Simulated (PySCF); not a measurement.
Symmetry of computed structures. Theory: PBE0/pcSseg-1 in PySCF (dipole) on a GFN2-xTB geometry, gas phase. The symmetry is that of the one conformer found, every atom within 0.08 Å of its image; none is proved a minimum here.

Point group, rotor type and polarity of `[O:1]=[CH:2][CH2:3][CH2:4][C:5]([SiH3:6])([SiH3:7])[NH:8][SiH3:9]` with O1–C2–C3–C4 6°, C2–C3–C4–C5 -160°, C3–C4–C5–Si6 -54°, C4–C5–N8–Si9 41°?

C1; asymmetric top; symmetry number 1; this conformer is chiral (no improper operation); dipole 2.53 D.

Point group, rotor type and polarity of `[NH2:1][SiH2:2][SiH2:3][O:4][C@H:5]1[CH2:6][CH2:7][CH2:8][SiH2:9]1` with H–N1–Si2–Si3 32° and 174°, N1–Si2–Si3–O4 -9°, Si2–Si3–O4–C5 177°, Si3–O4–C5–C6 81°, O4–C5–C6–C7 158°, C5–C6–C7–C8 -51°, C6–C7–C8–Si9 38°, C7–C8–Si9–C5 -14°?

C1; near-prolate asymmetric top; symmetry number 1; this conformer is chiral (no improper operation); dipole 1.88 D.

What symmetry has `[CH3:1][CH2:2][NH:3][C:4](=[O:5])[Si@H:6]([NH2:7])[O:8][CH3:9]` with C1–C2–N3–C4 -118°, C2–N3–C4–O5 -1°, N3–C4–Si6–N7 120°, C4–Si6–N7–H 39° and 175°, C4–Si6–O8–C9 175°?

C1; asymmetric top; symmetry number 1; this conformer is chiral (no improper operation); dipole 3.48 D; A, B, C = 2131, 774.8, 609.4 MHz.

Cost: 3 timed runs behind this (PBE0/pcSseg-1 NMR shielding; inputs of 21 to 24 atoms) took 73 s to 3.3 min of wall time each, on one thread of Arm Neoverse V1 or Intel Xeon at 2.5 GHz. The hosts were shared with other jobs, which can slow a run.
